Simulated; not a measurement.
Values are calculated unless marked as measured or tabulated.
Mt VII, configuration [Rn] 5f14 6d2 7s1 (not the ground configuration). Level of theory: scalar-relativistic Kohn-Sham, PBEsol, spin-polarised, spherical densities, finite nucleus; open shells are filled with parallel spins first (spin-orbit coupling, left out, can overturn this in heavy ions); Fermi nuclear charge, rms radius 6.02 fm (estimated from 0.836 A^(1/3) + 0.57 fm) (a radial shooting solver on a logarithmic mesh with Libxc functionals).

Unscreened Slater integrals over Kohn-Sham orbitals (cm^-1). They are taken over the spin-up orbitals.

integral,value
"F0(7s,7s)",95896
"F0(7s,6d)",105920
"G2(7s,6d)",35447
"F0(7s,6p)",112700
"G1(7s,6p)",15160
"F0(7s,5f)",120430
"G3(7s,5f)",7271.6
"F0(6d,6d)",124570
"F2(6d,6d)",68456
"F4(6d,6d)",46808
"F0(6d,6p)",138500
"F2(6d,6p)",71092
"G1(6d,6p)",81139
"G3(6d,6p)",51771
"F0(6d,5f)",151860
"F2(6d,5f)",49461
"F4(6d,5f)",25583
"G1(6d,5f)",18167
"G3(6d,5f)",16361
"G5(6d,5f)",13220
"F0(6p,6p)",161640
"F2(6p,6p)",89215
"F0(6p,5f)",187990
"F2(6p,5f)",77651
"G2(6p,5f)",39078
"G4(6p,5f)",30962
"F0(5f,5f)",257380
"F2(5f,5f)",131010
"F4(5f,5f)",87182
"F6(5f,5f)",64709

Derived for the open shells (J is the average intra-shell exchange parameter used in DFT+U). 6d: Racah B = F2/49 - 5 F4/441 = 866.3 cm^-1, C = 35 F4/441 = 3715 cm^-1, C/B = 4.29, F4/F2 = 0.684, J = (F2 + F4)/14 = 8233 cm^-1.

The run behind this took 0.48 s on one thread (processor not recorded).
